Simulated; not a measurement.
Reactions of F3H4NSi2, SMILES `F[SiH2]N[SiH](F)F`.

Gas-phase electronic energies from the program, PBE0-D4/def2-TZVP geometries. CBS: MP2 limit from def2 TZ/QZ plus the TZ coupled-cluster correction, frozen cores. This one scheme is used for every species. DFT in def2-TZVPP. For Ge, Se outer-core shells are correlated without core-valence functions, which leaves a few kJ/mol of doubt a bond. Scalar relativity is left out up to krypton. Each species was taken in one conformer, which may not be the lowest.

| reaction | B2PLYP (kJ/mol) | HF/CBS(def2) (kJ/mol) | ωB97X-V (kJ/mol) | CCSD/CBS(def2) (kJ/mol) |
| --- | --- | --- | --- | --- |
| `F[SiH2]N[SiH](F)F` + `OC[SeH]` → `F[SiH2]OC[SeH]` + `N[SiH](F)F` | -35 | -38 | -35 | -35 |
| `F[SiH2]N[SiH](F)F` + `[CH3][AlH][OH]` → `[CH3][AlH][O][SiH](F)F` + `N[SiH2]F` | -74 | -89 | -71 | -74 |
| `F[SiH2]N[SiH](F)F` + `C[O][AlH2]` → `F[SiH](F)C[O][AlH2]` + `N[SiH2]F` | 90 | 102 | 87 | 92 |
| `F[SiH2]N[SiH](F)F` + `[CH3][GeH3]` → `F[SiH2][CH2][GeH3]` + `N[SiH](F)F` | 68 | 75 | 65 | 65 |
| `F[SiH2]N[SiH](F)F` + `BC(=C)O` → `BC(=C)O[SiH2]F` + `N[SiH](F)F` | -24 | -30 | -22 | -24 |
| `F[SiH2]N[SiH](F)F` + `NC[SiH3]` → `F[SiH2]NC[SiH3]` + `N[SiH](F)F` | 8 | 15 | 6 | 8 |
| `F[SiH2]N[SiH](F)F` + `[BH2][GeH2][OH]` → `[BH2][GeH2][O][SiH2]F` + `N[SiH](F)F` | -55 | -67 | -52 | -54 |
| `F[SiH2]N[SiH](F)F` + CH₄ → `C[SiH](F)N[SiH2]F` + H–F | 161 | 179 | 154 | 154 |
| `F[SiH2]N[SiH](F)F` + `CO[SiH2]S` → `CO[SiH2]S[SiH](F)F` + `N[SiH2]F` | 11 | 25 | 5 | 11 |
| `F[SiH2]N[SiH](F)F` + `CN[SiH3]` → `CN([SiH3])[SiH2]F` + `N[SiH](F)F` | -2 | 4 | -4 | -4 |

Question: Give the CCSD(T)/CBS values in the same order. (Estimate.)

Answer: Computed: -35, -71, 91, 64, -22, 7, -52, 151, 8, -5 kJ/mol.

Largest T1 diagnostic: 0.013, for `F[SiH](F)C[O][AlH2]`.

Wall-clock times of runs on species here (2 to 13 atoms): PBE0-D4/def2-TZVPP single point (24 runs), 0.15 to 15 s each on 2 to 4 threads, plus one NVIDIA H100 GPU for 2 of the runs; PBE0-D4/def2-TZVP vibrational analysis (17 runs), 1.2 s to 6.5 min each on 2 to 4 threads, plus one NVIDIA H100 GPU for 2 of the runs. They ran on various AMD EPYC, Arm Neoverse and Intel Xeon processors (where recorded). Some hosts and some GPUs were shared with other jobs. The program was a development build.
